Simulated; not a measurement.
Consider the redistribution: `[CH3][In]([NH2])[SH]` + `COB(F)Cl` → `C[O][In]([CH3])[NH2]` + `FB(S)Cl`.

Computed with an electronic-structure code on PBE0-D4/def2-TZVP structures; ΔE is electronic, products minus reactants. CBS: MP2 limit from def2 TZ/QZ plus the TZ coupled-cluster correction, frozen cores. DFT in def2-TZVPP. B3LYP here is the variant with VWN-RPA as its local correlation; programs differ in this. Elements past krypton have def2 core potentials. For In outer-core shells are correlated without core-valence functions, which leaves a few kJ/mol of doubt a bond. One conformer a species, not always the lowest.

Question: Is it downhill or uphill in electronic energy at CCSD(T)/CBS, and by how much? (Best estimate.)

Answer: Computed: Uphill: ΔE = +136.6 kJ/mol.

Question: What do these levels give: LDA (SPW92), r2SCAN-D4, B3LYP-D4, ωB97X-V, PBE-QIDH, BLYP, r2SCAN, CCSD(T)/def2-SVP, HF/def2-TZVPP, MP2/def2-TZVPP, HF/def2-QZVPP, SCS-MP2/def2-QZVPP? (Best estimate.)

Answer: the program gave: LDA (SPW92) 140.1, r2SCAN-D4 136.8, B3LYP-D4 139.3, ωB97X-V 137.6, PBE-QIDH 144.3, BLYP 130.5, r2SCAN 136.8, CCSD(T)/def2-SVP 143.4, HF/def2-TZVPP 162.6, MP2/def2-TZVPP 138.5, HF/def2-QZVPP 162.4, SCS-MP2/def2-QZVPP 137.1 kJ/mol.

Largest T1 diagnostic among the species: 0.015.

From PBE to PBE0 (25 % exact exchange), in def2-TZVPP and without D4, ΔE moves by +11.6 kJ/mol. Leaving LDA and LC-ωPBE aside and taking each functional with its dispersion term where it has one, the values, not all of them listed here, spread over 26.7 kJ/mol, from revPBE-D4 to BHLYP-D4. LDA lies +10.4 kJ/mol from PBE without D4.

Wall times of runs on species here (5 to 13 atoms): revPBE-D4/def2-TZVPP single point (4 runs), 1.1 to 12 s each on 2 to 4 threads, plus one NVIDIA H100 GPU for one of the runs; PBE0-D4/def2-TZVP vibrational analysis (4 runs), 40 s to 2.6 min each on 2 to 4 threads, plus one NVIDIA H100 GPU for one of the runs. They ran on AMD EPYC 7R13 or Intel Xeon 6975P-C (where recorded). Some hosts and some GPUs were shared, and the program was a development build.
